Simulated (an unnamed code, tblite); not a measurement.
Cost and result up the ladder for fac-La(sacac)3 (C₁₅H₂₁LaO₃S₃) (43 atoms). The state is a singlet with charge 0. Geometry: PBE-D4/def2-SVP.

```xyz
43

La   -0.0654   -0.1582   -0.0150
S    -1.2199    2.5211    0.3946
C    -2.8943    2.6249    0.0488
C    -3.4540    4.0293    0.1323
C    -3.7959    1.5977   -0.2872
C    -3.5597    0.2061   -0.4088
C    -4.7160   -0.7152   -0.7244
O    -2.4184   -0.3544   -0.2596
H    -4.5531    4.0542   -0.0035
H    -3.1967    4.4889    1.1077
H    -2.9844    4.6685   -0.6439
H    -4.8380    1.9113   -0.4539
H    -5.6709   -0.1782   -0.8719
H    -4.8349   -1.4476    0.1012
H    -4.4803   -1.3031   -1.6353
S     1.8533    1.1407    1.8046
C     2.0802    0.3187    3.2902
C     2.9634    1.0571    4.2736
C     1.5710   -0.9275    3.7011
C     0.7527   -1.8374    2.9871
C     0.3790   -3.1547    3.6276
O     0.2969   -1.6358    1.8079
H     3.1702    0.4618    5.1846
H     3.9235    1.3363    3.7948
H     2.4789    2.0097    4.5729
H     1.8693   -1.2579    4.7080
H     0.7806   -3.2693    4.6511
H     0.7519   -3.9871    2.9951
H    -0.7261   -3.2504    3.6542
S     1.5269    1.5511   -1.8075
C     2.3234    0.7025   -3.0641
C     3.2431    1.5652   -3.9026
C     2.2294   -0.6574   -3.4143
C     1.4381   -1.6774   -2.8307
C     1.4660   -3.0665   -3.4264
O     0.6723   -1.5150   -1.8176
H     3.6659    1.0154   -4.7664
H     2.7030    2.4611   -4.2692
H     4.0787    1.9424   -3.2771
H     2.8343   -0.9719   -4.2788
H     2.1512   -3.1553   -4.2893
H     0.4408   -3.3482   -3.7449
H     1.7642   -3.7956   -2.6450
```

The unnamed code on 2 threads of AMD EPYC 7R13 on a shared host and a share (18 GiB) of an NVIDIA H100 80GB HBM3; xTB runs through tblite. Times are rough, summed over both states, and most runs start from the orbitals of an earlier one. B2PLYP/def2-TZVP serves as the yardstick here, not as an exact answer. The other state is a doublet.

In the def2 sets La takes a core potential; there is no spin–orbit coupling. The xTB rows come from tblite. Correlated methods freeze 33 core orbitals; core or outer-core shells of La are correlated, in sets that lack core-valence functions. Single mean-field runs in def2-TZVP are fitted with def2-universal-jkfit.

Raw xTB energies of ions are shifted by several eV.

```tsv
level	functions	wall time	vertical IE (eV)	difference from B2PLYP/def2-TZVP (eV)
GFN2-xTB	129	-	11.40	4.17
GFN1-xTB	150	-	12.02	4.80
PBE-D4/def2-TZVP (with forces)	835	31 s	6.87	-0.36
PBE0-D4/def2-TZVP	835	37 s	7.20	-0.03
B2PLYP/def2-TZVP	835	49 s	7.23	0.00
```
